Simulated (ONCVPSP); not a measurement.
**Hardness and transferability of assorted potentials**

Generated with ld1.x 7.5 (TM, RRKJ, ultrasoft, PAW), atompaw 4.2 or ONCVPSP 4.0.1. The cutoff is in Ry: for ld1.x and atompaw files where the sum of valence levels is converged to 10 mRy in a Bessel basis, for ONCV files where the hardest occupied wave has 1 mHa per electron of residual kinetic energy. The error is the largest all-electron minus pseudo excitation energy over each file’s own test configurations (ionisations up to +4, promotions, holes and added fractions of an electron), all of which were solved. The labels leave out finer settings (local radius, basis sizes, second energies), which also bear on the numbers. Spin-polarised tests are not counted. The rows are a selection from randomly drawn settings: files with unsolved tests, undetermined cutoffs or missed reference levels are left out.

A true bound ghost makes a file unfit for plane-wave use even where its test errors are small: the radial tests pick states by their node count and pass the ghost by.

```csv
element,potential,cutoff (Ry),largest error (meV),bound ghosts
Mg,"ONCV, PBE, scalar-relativistic, rc 1.20/0.75 (sp), local smoothed, core correction yes, reference 2s2 2p6 3s2, qcut 7.8/21.4, projectors 2/2",285,+53,none
P,"ONCV, PBE, scalar-relativistic, rc 1.30/1.85/1.30 (spd), local d, core correction yes, reference 3s2 3p1.5, qcut 5.5/4.4/6.4, projectors 1/2/0",23,+8.5,none
Xe,"ONCV, PBE, fully relativistic, rc 1.40/2.00/1.80 (spd), local smoothed, core correction yes, reference 5s2 5p6, qcut 4.5/3.5/5.8, projectors 3/3/2",115,-23,"s, d5/2, d3/2"
Ir,"ONCV, PBEsol, fully relativistic, rc 1.90/1.60/1.50 (spd), local smoothed, core correction yes, reference 5s2 5p6 5d7 6s1, qcut 5.2/7.3/7.3, projectors 2/2/2",39,-23,none
Np,"ONCV, LDA (Perdew-Wang 92), scalar-relativistic, rc 2.75/2.00/3.30/1.35 (spdf), local smoothed, core correction no, reference 5f3.5 6s2 6p6 6d1.5 7s2, qcut 5.4/4.6/5.1/8.1, projectors 2/2/3/1",256,-29,s
```

Fill in the row for Lu: ONCV, PBEsol, scalar-relativistic, rc 1.65/1.95/3.00/0.80 (spdf), local smoothed, core correction yes, reference 4f14 5s2 5p6 5d1 6s1.5, qcut 8.5/6.7/4.4/25, projectors 2/2/2/3.

cutoff 462 Ry, largest error -104 meV, bound ghosts: s, p.

Fill in the row for In: ONCV, PBE, scalar-relativistic, rc 1.65/1.35/1.70 (spd), local smoothed, core correction yes, reference 4s2 4p6 4d10 5s2, qcut 6.6/10.8/9.5, projectors 2/2/1.

cutoff 68 Ry, largest error -746 meV, bound ghosts: none.

Timing: 7 timed runs behind this took 2.4 to 13 s of wall time each (median 7 s), on one thread (processor not recorded).
